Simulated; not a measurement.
Input:

```yaml
crystal:
  periodic: [false, false, false]
  atoms:
    - { symbol: Sn, position_ang: [0.0, 0.0, 0.0] }
    - { symbol: O, position_ang: [0.0, 0.0, 2.31] }
    - { symbol: H, position_ang: [-0.9095, -0.2814, 2.6471] }
    - { symbol: H, position_ang: [1.6408, 0.0, -0.5794] }
    - { symbol: Cl, position_ang: [-1.1351, 1.9666, -0.8025] }
    - { symbol: H, position_ang: [-0.8195, -1.4198, -0.5794] }
    - { symbol: O, position_ang: [0.8472, 1.9703, 0.7126] }
    - { symbol: Al, position_ang: [2.2479, 2.147, 1.7968] }
    - { symbol: H, position_ang: [3.104, 0.8989, 2.1748] }
    - { symbol: H, position_ang: [2.6192, 3.5499, 2.369] }
    - { symbol: H, position_ang: [0.5265, 1.2244, 1.8783] }
basis:
  gaussian: { orbitals: def2-SVP }
hamiltonian:
  xc: revpbe
  dispersion: d4
relax:
  f_tol: 0.15
  max_steps: 25
  restrain:
    - { distance: [0, 6], at: 1.96, k: 30.0 }
    - { distance: [10, 1], at: 1.01, k: 30.0 }
    - { distance: [0, 1], at: 3.16, k: 30.0 }
    - { distance: [10, 6], at: 2.21, k: 30.0 }
```

Command:

```bash
$ dft run input.yaml --threads 4 --pin off --max-ram 5120MiB --backend cpu --events-out ev --progress --plain --runs-dir out
```

Hardware: 4 threads of Arm Neoverse V2, on a shared host.

Task: Roughly how long does this run take, and how much memory?

Result: 28 s, with a peak of 0.18 GiB, for 19 ionic steps.
